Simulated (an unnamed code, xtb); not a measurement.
**Relative energy of two structures of C3H8B2O**

Structure I: a singlet given by its coordinates. Structure II: `B[C@@H]1C[C@@H](B)O1`, a singlet. Both are isolated molecules in the gas phase, relaxed with B3LYP-D3(BJ)/def2-SVP; the shapes shown needn't be the lowest conformers.

I (Å):

```xyz
14

C     1.9987    0.6213    0.1020
C     1.1733    1.5377    0.9875
C     0.5345    0.2868   -0.5921
B     1.7616   -0.8653   -0.0403
B    -0.0055   -1.2698   -0.2652
O    -0.0625    1.1499    0.3852
H     0.9932   -1.5488    0.7426
H     2.4073   -1.4814   -0.8392
H     2.8104    1.0427   -0.4984
H     1.3782    2.6126    0.8348
H     1.1999    1.3217    2.0697
H     0.3936    0.5952   -1.6373
H    -0.9518   -1.1764    0.4710
H     0.0143   -2.1594   -1.0756
```

Close contacts (Å): C1–C2 1.52, C1–C3 1.65, C1–B4 1.51, C2–O6 1.43, C3–B4 1.77, C3–B5 1.68, C3–O6 1.43, B4–B5 1.83, C1–H9 1.09, C2–H10 1.10, C2–H11 1.10, C3–H12 1.10, B4–H7 1.29, B4–H8 1.20, B5–H7 1.45, B5–H13 1.20, B5–H14 1.20.

II (Å):

| atom | x (Å) | y (Å) | z (Å) |
| --- | --- | --- | --- |
| C | -0.0454 | 0.1904 | 2.0698 |
| C | -0.5046 | -0.8021 | 0.9522 |
| C | 0.8763 | -1.4828 | 1.2245 |
| B | -1.0264 | 0.2662 | 3.2754 |
| B | 1.7942 | -1.5616 | -0.0298 |
| O | 1.2021 | -0.5166 | 2.2485 |
| H | -0.7785 | -0.2457 | 4.3377 |
| H | -2.0848 | 0.8245 | 3.1049 |
| H | 0.1307 | 1.2045 | 1.6528 |
| H | -0.6489 | -0.3468 | -0.0382 |
| H | -1.3787 | -1.4308 | 1.1754 |
| H | 0.7424 | -2.4945 | 1.6630 |
| H | 1.4897 | -2.3419 | -0.9014 |
| H | 2.7571 | -0.8501 | -0.1665 |

Problem. Which of the two would you expect CCSD(T)/def2-SVP + ΔMP2/def2-TZVPP electronic energies to favour?

Solution. Structure I; the calculation gives E(II) − E(I) = +8.9 kcal/mol.

Level by level:

| level | geometry | E(II) − E(I) (kcal/mol) | departure from the last row (kcal/mol) | job, with rough time for the two |
| --- | --- | --- | --- | --- |
| B3LYP-D3(BJ)/def2-SVP | B3LYP-D3(BJ)/def2-SVP | +6.0 | −2.8 | optimisation, 2.1 min |
| HF/def2-SVP | B3LYP-D3(BJ)/def2-SVP | −12.5 | −21.3 | part of the CCSD(T) run |
| MP2/def2-SVP | B3LYP-D3(BJ)/def2-SVP | +11.1 | +2.2 | part of the CCSD(T) run |
| CCSD(T)/def2-SVP | B3LYP-D3(BJ)/def2-SVP | +8.4 | −0.5 | single point |
| CCSD(T)/def2-SVP + ΔMP2/def2-TZVPP | B3LYP-D3(BJ)/def2-SVP | +8.9 |  | single point, 37 s |

HF/def2-SVP puts the two in the other order. The largest departure from CCSD(T)/def2-SVP + ΔMP2/def2-TZVPP is that of HF/def2-SVP, 21.3 kcal/mol. Levels run at GFN2-xTB geometries aren't shown. The last row adds to CCSD(T) the change of the MP2 difference between the two basis sets, here +0.5 kcal/mol.

With thermal terms from frequencies at re-optimised GFN2-xTB minima (ideal gas, soft modes damped towards free rotors, one conformer each, 298.15 K, 1 atm): the zero-point term adds −0.5 kcal/mol; ΔH is +8.4 and ΔG +8.7 kcal/mol.

The correlated steps freeze 6 core orbitals. Mirror images aren't counted in ΔG. Programs: unnamed code, xtb 6.7.1; the last row on 2 threads of Intel(R) Xeon(R) 6975P-C (Granite Rapids) on a shared host.

Wall times with 14 atoms in the input: unnamed code (10 runs), 0.2 to 85 s each. They ran on 2 threads of Intel Xeon 6975P-C (Granite Rapids). Each time covers all that its run computed. The machines were shared, and the unnamed code was a development build.
